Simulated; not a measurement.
Numerical settings for the lawrencium ion Lr+, [Rn] 5f14 7s2. Calculated with a radial shooting solver on a logarithmic mesh with Libxc functionals: scalar-relativistic Kohn-Sham, PBE, spin-unpolarised, spherical densities, point nucleus. The defaults (mesh step 0.008 in ln r, mesh end at 40 bohr or more with all orbitals vanishing there, Anderson mixing 0.5 over 9 steps, residual threshold near 1e-9 with the energy settled to 1e-9 hartree or 1e-11 of itself, here a cap of 65 iterations) give E = -37549.072 hartree and 7s at -11.472 eV in 16 iterations. Run on one thread of a shared host, so times are rough (Intel(R) Xeon(R) 6975P-C): 0.17 s of CPU time, 0.17 s wall, 16 iterations on 2686 mesh points. Changes against that run (0 stands for a change within the tolerance of the run):

| setting | iterations | converged | E (mhartree) | e(7s) (meV) | CPU (s) |
|---|---|---|---|---|---|
| mesh step in ln r 0.12 | 4 | no | diverged | - | 0.01 |
| mesh step in ln r 0.02 | 16 | yes | +0.00292 | 0 | 0.07 |
| mesh step in ln r 0.03 | 16 | yes | +0.035 | 0 | 0.05 |
| mesh end (bohr) 400 | 16 | yes | 0 | 0 | 0.17 |
| mesh end (bohr) 20 | 16 | yes | 0 | 0 | 0.16 |
| residual threshold 1e-16 | 65 | no | 0 | 0 | 0.31 |
| residual threshold 1e-05 | 11 | yes | 0 | -0.0303 | 0.13 |
| mixing 1.5 | 15 | yes | 0 | 0 | 0.17 |
| linear mixing, mixing 0.8 | 65 | no | +4.46e+04 | -6.31e+04 | 1.2 |
| linear mixing, mixing 0.2 | 65 | no | 0 | 0 | 0.58 |
| mixing history 3 | 18 | yes | 0 | 0 | 0.18 |
| iteration cap 2 | 2 | no | -743 | -7.67e+03 | 0.04 |

No run marked as converged misses the energy by more than 1 mhartree. A mesh that ends early acts as a hard wall.
